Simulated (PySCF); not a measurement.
Point-charge models of `[SiH2](O[SiH3])c1noc(n1)C=C` against its computed dipole.

Coordinates (GFN2-xTB, Å) and charges (e) from the PBE0/pcSseg-1 density (PySCF):

| atom | x | y | z | Mulliken | IAO | Hirshfeld | ESP-fitted |
| --- | --- | --- | --- | --- | --- | --- | --- |
| C1 | 2.721 | -0.707 | 1.680 | -0.0628 | -0.2542 | -0.0553 | -0.1739 |
| C2 | 2.658 | -1.223 | 0.458 | -0.1968 | -0.1736 | -0.0489 | -0.4629 |
| C3 | 1.591 | -0.891 | -0.453 | +0.4188 | +0.3134 | +0.1376 | +0.8043 |
| N4 | 0.586 | -0.085 | -0.250 | -0.4666 | -0.3504 | -0.1837 | -0.6567 |
| C5 | -0.111 | -0.139 | -1.421 | -0.0491 | -0.0995 | -0.0139 | +0.4881 |
| Si6 | -1.692 | 0.842 | -1.708 | +0.9456 | +1.0485 | +0.4245 | +0.3656 |
| O7 | -2.436 | 1.004 | -0.286 | -0.7243 | -0.8860 | -0.3012 | -0.3559 |
| Si8 | -2.531 | 1.041 | 1.340 | +0.7487 | +0.8882 | +0.3910 | +0.5637 |
| N9 | 0.445 | -0.936 | -2.290 | -0.1189 | -0.1345 | -0.1179 | -0.4194 |
| O10 | 1.557 | -1.436 | -1.679 | -0.2972 | -0.1542 | -0.0263 | -0.1598 |
| H11 | 3.517 | -0.957 | 2.359 | +0.1350 | +0.1675 | +0.0630 | +0.1685 |
| H12 | 1.967 | -0.019 | 2.022 | +0.1476 | +0.1749 | +0.0566 | +0.1335 |
| H13 | 3.390 | -1.918 | 0.073 | +0.1271 | +0.1718 | +0.0599 | +0.2024 |
| H14 | -2.597 | 0.087 | -2.565 | -0.1175 | -0.1349 | -0.0707 | -0.0735 |
| H15 | -1.340 | 2.179 | -2.183 | -0.1213 | -0.1433 | -0.0741 | -0.0711 |
| H16 | -1.974 | -0.200 | 1.872 | -0.1186 | -0.1433 | -0.0804 | -0.1100 |
| H17 | -3.969 | 1.153 | 1.576 | -0.1248 | -0.1432 | -0.0809 | -0.1274 |
| H18 | -1.790 | 2.212 | 1.805 | -0.1247 | -0.1473 | -0.0794 | -0.1156 |

Q: Compute μ = Σ q r for each scheme (1 e·Å = 4.803 D) and compare with the dipole of the full density.

A: The full density gives (1.35, 0.13, 2.29) D, 2.66 D in size; dipole vectors point from the negative to the positive end.

```tsv
scheme	μx	μy	μz	size (D)	share of the full size (%)	angle to the full dipole (°)
Mulliken	0.36	1.43	3.44	3.75	141	31
IAO	0.77	0.68	2.22	2.44	92	18
Hirshfeld	0.99	0.04	1.33	1.66	62	6
ESP-fitted	1.35	0.13	2.28	2.65	100	0
```

Q: Which set comes closest?

A: Length of the difference vector: ESP-fitted 0.01 D, IAO 0.81 D, Hirshfeld 1.03 D, Mulliken 2.01 D. Closest: ESP-fitted. 

Q: What is left for the Hirshfeld atoms' own dipoles?

A: The Hirshfeld atoms' densities add up to the full density, so μ = Σ q r + Σ (atomic dipoles). The atomic dipoles sum to (1.35, 0.13, 2.29) − (0.99, 0.04, 1.33) = (0.36, 0.09, 0.96) D, 1.03 D in size.

Q: With the origin at the mean of the coordinates, (0.000, 0.000, 0.019) Å, which are the largest single terms, by size, of the Mulliken dipole along the direction of the full one?

A: Si6 -10.47, O7 +5.06, H11 +2.43, H14 +2.00, H12 +1.93 D; all 18 atoms together +3.21 D. The single terms depend on the origin, their sum doesn't.

Q: Give the size of the full dipole in other units.

A: 2.66 D = 1.047 au = 0.554 e·Å = 8.88 × 10⁻³⁰ C·m.

The structure is a single GFN2-xTB conformer in the gas phase; no vibrational or solvent corrections.

Shape of the structure used: `[CH2:1]=[CH:2][c:3]1[n:4][c:5]([SiH2:6][O:7][SiH3:8])[n:9][o:10]1`: C1–C2–C3–N4 0°, N4–C5–Si6–O7 -31°, C5–Si6–O7–Si8 22°.

Timing: the PBE0/pcSseg-1 NMR shielding run behind this (18 atoms in its input) took 94 s on one thread of Arm Neoverse N1, with a peak memory of 1 GiB. The host was shared with other jobs, which can slow a run.
